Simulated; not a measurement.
Reactions of `[SH][Cd][SH]`.

Program: an electronic-structure code. Geometries: PBE0-D4/def2-TZVP. ΔE: electronic, gas phase. CCSD(T)/CBS adds triple-zeta CCSD(T) − MP2 to the extrapolated MP2 energy (def2 sets, frozen cores). This one scheme is used for every species, atoms too. DFT in def2-TZVPP. No spin–orbit coupling; open shells (•) take unrestricted orbitals. Spin–orbit coupling would lower the free atoms: a little for S. Elements past krypton have def2 core potentials. Bonds to Cd are less sure, by a few kJ/mol each and by 10 to 20 or more in all where they break to atoms, as the def2 sets lack core-valence functions. One conformer a species, not always the lowest.

```csv
reaction,CCSD(T)/CBS(def2) (eV)
`[SH][Cd][SH]` + CH₄ → `[CH3][Cd][SH]` + H₂S,1.18
`[SH][Cd][SH]` + H₂O → `[OH][Cd][SH]` + H₂S,0.92
`[SH][Cd][SH]` + HCl → `[SH][Cd][Cl]` + H₂S,-0.31
`[SH][Cd][SH]` + H–F → `[F][Cd][SH]` + H₂S,?
`[SH][Cd][SH]` + `CNC` → `C[N](C)[Cd][SH]` + H₂S,?
`[SH][Cd][SH]` + NH₃ → `[NH2][Cd][SH]` + H₂S,1.08
`[SH][Cd][SH]` → Cd (atom) + 2 H• + 2 S•,11.93
```

Problem. Fill in the missing values. (Best estimate.)

Solution. The calculation gave: `[SH][Cd][SH]` + H–F → `[F][Cd][SH]` + H₂S: +0.60 eV; `[SH][Cd][SH]` + `CNC` → `C[N](C)[Cd][SH]` + H₂S: +1.20 eV.

Largest T1 diagnostic: 0.016, for `[F][Cd][SH]`.

Wall-clock times of runs on species here: PBE0-D4/def2-TZVP vibrational analysis (13 runs), 0.8 s to 2.2 min each. They ran on 2 to 4 threads of various AMD EPYC, Arm Neoverse and Intel Xeon processors (where recorded). Some shared hosts; development build.
